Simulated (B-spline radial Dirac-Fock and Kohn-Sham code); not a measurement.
**Electron momentum distribution of Cm²⁸⁺: Compton profiles**

System: the Cm²⁸⁺ ion in the configuration [Xe] 4f14.

Calculated with a radial B-spline solver, using the impulse approximation on configuration-average Dirac-Fock orbitals. pz is in atomic units of momentum; subshell profiles are per electron, for a selection of subshells; open shells are spread over both j values by their weights.

| pz | J total | J 2p1/2 | J 3s1/2 | J 3d3/2 | J 5p3/2 |
| --- | --- | --- | --- | --- | --- |
| 1.6 | 3.404 | 0.0119 | 0.0527 | 0.0230 | 0.124 |
| 1.8 | 3.333 | 0.0119 | 0.0522 | 0.0230 | 0.119 |
| 2 | 3.256 | 0.0119 | 0.0516 | 0.0230 | 0.112 |
| 2.5 | 3.046 | 0.0119 | 0.0499 | 0.0230 | 0.0907 |
| 3 | 2.831 | 0.0119 | 0.0479 | 0.0230 | 0.0674 |
| 4 | 2.465 | 0.0119 | 0.0433 | 0.0230 | 0.0305 |
| 5 | 2.204 | 0.0119 | 0.0380 | 0.0230 | 0.0161 |
| 7 | 1.756 | 0.0119 | 0.0271 | 0.0228 | 0.0137 |
| 10 | 1.117 | 0.0118 | 0.0139 | 0.0217 | 0.00431 |
| 15 | 0.5702 | 0.0114 | 0.00496 | 0.0174 | 0.00161 |
| 20 | 0.3285 | 0.0105 | 0.00420 | 0.0116 | 0.000861 |
| 30 | 0.1332 | 0.00792 | 0.00266 | 0.00370 | 0.000121 |
| 40 | 0.06507 | 0.00523 | 0.000807 | 0.00104 | 0.000106 |
| 60 | 0.02172 | 0.00194 | 0.000133 | 9.84e-05 | 3.79e-05 |
| 100 | 0.005287 | 0.000297 | 9.23e-05 | 2.75e-06 | 3.03e-06 |

Problem. What is the peak value J(0), and which subshell contributes most to it?

Solution. J(0) = 3.671. The 5p3/2 subshell gives the largest part, 15 %.

Mean momentum ⟨p⟩ by subshell (a.u.): 1s1/2 121, 2s1/2 43.0, 2p1/2 55.6, 2p3/2 43.5, 3s1/2 21.2, 3p1/2 25.2, 3p3/2 21.5, 3d3/2 25.9, 3d5/2 24.8, 4s1/2 11.4, 4p1/2 12.9, 4p3/2 11.4, 4d3/2 12.9, 4d5/2 12.5, 4f5/2 13.8, 4f7/2 13.6, 5s1/2 6.42, 5p1/2 6.98, 5p3/2 6.41.
